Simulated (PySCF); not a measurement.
C4H4F2O2, SMILES O=C1COC(F)(F)C1. Atoms are numbered in the order given.

```xyz
12

O     -2.3900    -0.9294     0.6098
C     -1.3579    -0.4749     0.1950
C     -1.1796     0.8951    -0.4605
O      0.1906     0.9730    -0.8286
C      0.9188     0.0789    -0.0764
F      1.3030     0.6666     1.0963
F      2.0400    -0.2116    -0.7501
C      0.0239    -1.1115     0.2098
H     -1.8090     0.9982    -1.3586
H     -1.4576     1.6909     0.2558
H      0.2465    -1.6270     1.1530
H      0.0974    -1.8315    -0.6226
```

Geometry optimised at r2SCAN-D4/def2-SVP. One conformer was computed; it need not be the lowest.

Calculation: ωB97X/def2-TZVP run with PySCF.

ESP charges are fitted to the potential on shells at 1.4 to 2.0 van der Waals radii. Atomic charges (e):

```csv
atom,Löwdin,IAO,Mulliken,meta-Löwdin,ESP fit
O1,0.15,-0.39,-0.29,-0.39,-0.48
C2,-0.31,0.40,0.14,0.39,0.60
C3,-0.24,-0.11,-0.03,-0.05,-0.24
O4,0.23,-0.39,-0.27,-0.38,-0.28
C5,-0.64,0.75,0.43,0.72,0.56
F6,0.16,-0.32,-0.19,-0.31,-0.21
F7,0.20,-0.29,-0.17,-0.27,-0.21
C8,-0.18,-0.37,-0.22,-0.30,-0.43
H9,0.15,0.18,0.15,0.15,0.17
H10,0.15,0.17,0.14,0.14,0.16
H11,0.16,0.19,0.16,0.16,0.17
H12,0.17,0.19,0.16,0.16,0.18
```

Give the Mayer and Wiberg (Löwdin basis) orders of the bonds. (The exact figures need the calculation; the answer reports its results.)


```csv
bond,Mayer,Wiberg
O1–C2,2.11,2.73
C2–C3,0.96,1.14
C3–O4,0.96,1.40
O4–C5,1.11,1.54
C5–F6,1.10,1.67
C5–F7,1.14,1.75
C2–C8,0.94,1.14
C5–C8,1.01,1.13
C3–H9,0.95,0.87
C3–H10,0.95,0.86
C8–H11,0.94,0.84
C8–H12,0.93,0.81
```
